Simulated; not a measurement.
A nudged elastic band was laid between two geometries of BClFH + ClH (6 atoms, charge 0, multiplicity 1).

Computed with RKS B3LYP-D4/def2-SVPD.

```
movable images  : 7
climbing image  : yes
spring          : 5.0 eV/Å²
optimiser       : quadratic models (default)
start path      : through a guess of the saddle point
force threshold : 0.03 eV/Å
iteration limit : 60
end points      : relaxed
```

First end point:

```xyz
6
Properties=species:S:1:pos:R:3
B 0.021 0.481 -0.189
H 0.067 0.886 0.934
Cl 1.463 0.477 -1.199
F -1.120 0.078 -0.716
Cl 0.538 -2.469 1.119
H 0.148 -2.307 2.341
```

Last end point:

```xyz
6
Properties=species:S:1:pos:R:3
B 0.160 -0.650 -0.591
H -0.057 0.303 2.254
Cl 1.533 0.394 -0.908
F -1.050 -0.129 -0.568
Cl 0.358 -2.371 -0.322
H 0.173 -0.401 2.424
```

Problem. Which bonds break or form, and what moves?

Solution. Bonds broken: B1–H2, Cl5–H6. Bonds formed: B1–Cl5, H2–H6. BClFH + ClH becomes BCl2F + H2.

Problem. Give the energies along the band, and the barrier.

Solution. The run converged. The highest image is number 4 of 0 to 8, 25.9 kcal/mol above the first end and 36.3 kcal/mol above the last; the last end lies 10.4 kcal/mol below the first. A vibrational analysis at the climbing image gives one clearly imaginary mode, 961i cm⁻¹: a first-order saddle point. The orbitals stay closed-shell, which can raise the energy where a bond breaks towards radicals; this wasn't checked here.

```csv
image,path coordinate (Å),energy (kcal/mol),B1–H2 (Å),Cl5–H6 (Å),B1–Cl5 (Å)
0,0.00,0.0,1.19,1.29,3.27
1,0.61,0.3,1.20,1.29,3.20
2,1.21,1.6,1.20,1.29,3.12
3,1.82,8.1,1.21,1.32,2.68
4,2.43,25.9,1.32,1.58,2.14
5,2.94,8.7,1.66,2.03,1.86
6,3.46,-5.0,2.16,2.46,1.77
7,3.97,-9.7,2.60,2.93,1.76
8,4.49,-10.4,3.01,3.38,1.75
```

Problem. What is the geometry of the highest image?

Solution. 
```xyz
6
Properties=species:S:1:pos:R:3
B 0.087 -0.218 0.077
H 0.119 0.201 1.323
Cl 1.525 0.344 -0.795
F -1.131 -0.100 -0.441
Cl 0.320 -2.244 0.713
H 0.196 -0.837 1.413
```

Problem. What are the harmonic wavenumbers there?

Solution. 961i, 189, 267, 379, 675, 688, 801, 1053, 1255, 1364, 1634, 2151 cm⁻¹.

Time of the run: 5.1 min on 4 threads of Arm Neoverse V1, on a shared host, peak memory 0.27 GiB.
